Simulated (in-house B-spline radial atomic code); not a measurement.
## Binding energies in Fr⁵⁺

NIST's tabulated ground configuration is [Xe] 4f14 5d10 6s2 6p2; each binding energy is the energy of the ion with one electron taken from that subshell, relaxed, less that of the parent. Level of theory: Dirac-Hartree-Fock, average of configuration, Fermi nucleus of rms radius 5.6951 fm; calculated with an all-electron radial atomic-structure program (B-spline basis). Energies include first-order Breit, QED and recoil terms.

| subshell | X-ray name | binding energy (eV) | -ε (eV) | relaxation (eV) |
| --- | --- | --- | --- | --- |
| 1s | K | 101189 | 101891.8 | 97.4 |
| 2s | L1 | 18704.3 | 18842.9 | 57.5 |
| 3s | M1 | 4718.3 | 4766.6 | 31.3 |
| 3d3/2 | M4 | 3195.6 | 3235.3 | 33.5 |
| 3d5/2 | M5 | 3060.5 | 3097.2 | 32.5 |
| 4s | N1 | 1220.1 | 1236.9 | 12.8 |
| 4d3/2 | N4 | 666.7 | 679.1 | 11.5 |
| 4d5/2 | N5 | 635.5 | 646.9 | 11.1 |
| 4f5/2 | N6 | 322 | 333.3 | 11.5 |
| 4f7/2 | N7 | 314.7 | 325.5 | 11.3 |
| 5s | O1 | 299.4 | 303.7 | 3.5 |
| 5d3/2 | O4 | 122.8 | 125.0 | 2.1 |
| 5d5/2 | O5 | 117.8 | 119.7 | 2.0 |
| 6s | P1 | 82.37 | 82.95 | 0.43 |
| 6p | - | 63.46 | 63.78 | 0.26 |

Relaxation = -ε minus the binding energy without Breit, QED and recoil terms.

Emission lines follow as differences of binding energies, with λ = 12398.42 eV·Å / E:

| line | holes | energy (eV) | wavelength (Å) |
| --- | --- | --- | --- |
| M5-N7 | 3d5/2 → 4f7/2 | 2745.8 | 4.5154 |
| M4-N6 | 3d3/2 → 4f5/2 | 2873.6 | 4.3146 |

(1) What does it cost to remove both a 3d5/2 and a 6p electron?

(2) What does it cost to remove both a 1s and a 4d5/2 electron?

(3) What does it cost to remove two 4s electrons?

## Answers

(1) 3138.6 eV, which is 14.71 eV more than the two single binding energies together.

(2) 101870 eV, which is 49.82 eV more than the two single binding energies together.

(3) 2485 eV, which is 44.79 eV more than the two single binding energies together.

Cost: 37 timed runs behind this took 1.5 to 1.7 s of wall time each (median 1.6 s), on one thread (processor not recorded).
